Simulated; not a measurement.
Someone proposes this structure and relaxes it. [H9Si4]+ (intended: bonds 9 H–Si, 3 Si–Si), reference geometry (rough xTB geometry).

```xyz
13

Si     2.4922     1.5494    -0.2017
Si     1.2320    -0.4575    -0.1980
Si    -0.7871    -1.3850     0.6368
Si    -2.6791    -0.1879    -0.1018
H      3.8447     1.3458    -0.7319
H      2.5335     2.0333     1.1805
H      1.7204     2.4588    -1.0569
H      1.9200    -1.4018    -1.0952
H     -0.6872    -2.8072     0.2591
H     -0.5317    -1.3517     2.0891
H     -3.8065    -0.4235     0.7884
H     -2.2821     1.2238    -0.0939
H     -2.9690    -0.5964    -1.4744
```
Charge +1, spin multiplicity 1.

### Question
Describe the outcome of relaxing it with PBE0/def2-TZVP, restricted.

### Answer
After 41 energy evaluations the energy has fallen by 79.2 kJ/mol and it rearranges. Against the intended bonding: Newly counted as bonds: Si2–H12 (3.90 → 1.68 Å). The end point (C1): minimum.

Final geometry:
```xyz
13

Si     1.8884     1.5904    -0.0193
Si     0.5739    -0.2878    -0.5869
Si    -0.4590    -1.7438     0.9169
Si    -2.0358    -0.3423    -0.0393
H      3.2468     1.0343     0.1728
H      1.3022     2.1150     1.2344
H      1.7949     2.5396    -1.1492
H      0.6439    -0.8751    -1.9474
H     -0.5249    -3.1482     0.4713
H     -0.2012    -1.4621     2.3418
H     -2.5283     0.8358     0.7042
H     -0.8729     0.5133    -0.8890
H     -2.8279    -0.7691    -1.2103
```

On the way the run lingered on a plateau 57.4 kJ/mol above its end. Bonds are judged by distance (1.2 times the sum of covalent radii, 1.32 for bridging hydrogen, 1.5 where pieces are held stiffly; atoms across a flat four-ring of two O, N, S or halogen bridges, and doubly bridged s-block atoms, are not joined).
